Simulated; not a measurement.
Reactions of `CO[SiH](N)O[SiH3]`.

Gas-phase electronic energies from the program, PBE0-D4/def2-TZVP geometries. CCSD(T)/CBS is the MP2 limit (def2-TZVPP, def2-QZVPP) plus CCSD(T) − MP2 in def2-TZVPP, frozen cores. This one scheme is used for every species, atoms too. DFT in def2-TZVPP. B3LYP here is the variant with VWN-RPA as its local correlation; programs differ in this. No spin–orbit coupling; open shells (•) take unrestricted orbitals. Spin–orbit coupling would lower the free atoms: a little for C, O, Si. Bonds to Br are less sure, by a few kJ/mol each and by 10 to 20 or more in all where they break to atoms, as the def2 sets lack core-valence functions. Scalar relativity is left out up to krypton. Each species was taken in one conformer, which may not be the lowest.

```csv
reaction,ωB97M-V (eV),B3LYP-D4 (eV),r2SCAN-D4 (eV)
`CO[SiH](N)O[SiH3]` → `CN([SiH2]O)[SiH2]O`,0.53,0.59,0.55
`CO[SiH](N)O[SiH3]` + `BrBBr` → `CO[SiH2]O[SiH3]` + `NB(Br)Br`,-0.57,-0.57,-0.55
`CO[SiH](N)O[SiH3]` → C• + 9 H• + N• + 2 O• + 2 Si•,57.60,57.40,57.28
`CO[SiH](N)O[SiH3]` → `CN([SiH3])[SiH](O)O`,0.41,0.48,0.42
`CO[SiH](N)O[SiH3]` + `CO[SiH](N)[SiH3]` → `CO[Si@@H](N)[Si@@H](N)OC` + disiloxane,0.52,0.49,0.54
`CO[SiH](N)O[SiH3]` + `Br[Si]Br` → `CO[SiH](Br)O[SiH3]` + `N[Si]Br`,-0.26,-0.22,-0.25
`CO[SiH](N)O[SiH3]` + HCl → `CO[SiH](Cl)O[SiH3]` + NH₃,-0.44,-0.44,-0.47
`CO[SiH](N)O[SiH3]` → `CO[SiH2]N[SiH2]O`,0.62,0.66,0.63
`CO[SiH](N)O[SiH3]` → `CO[SiH](N)O` + `[SiH2]`,3.48,3.53,3.72
`CO[SiH](N)O[SiH3]` + `N=CCF` → `FC/C=N\[SiH3]` + `CO[SiH](N)O`,0.82,0.84,0.80
```

Question: Give the CCSD(T)/CBS values in the same order. (Best estimate.)

Answer: Computed: 0.53, -0.52, 57.61, 0.40, 0.53, -0.27, -0.45, 0.64, 3.54, 0.85 eV.

Largest T1 diagnostic: 0.014, for `[SiH2]`.

Wall-clock times of runs on species here (2 to 13 atoms): CCSD(T)/def2-QZVPP single point (3 runs), 0.95 to 10 s each on 2 threads; PBE0-D4/def2-TZVP vibrational analysis (11 runs), 0.9 s to 3.3 min each on 2 to 4 threads. They ran on various AMD EPYC, Arm Neoverse and Intel Xeon processors (where recorded). Some hosts were shared, and the program was a development build.
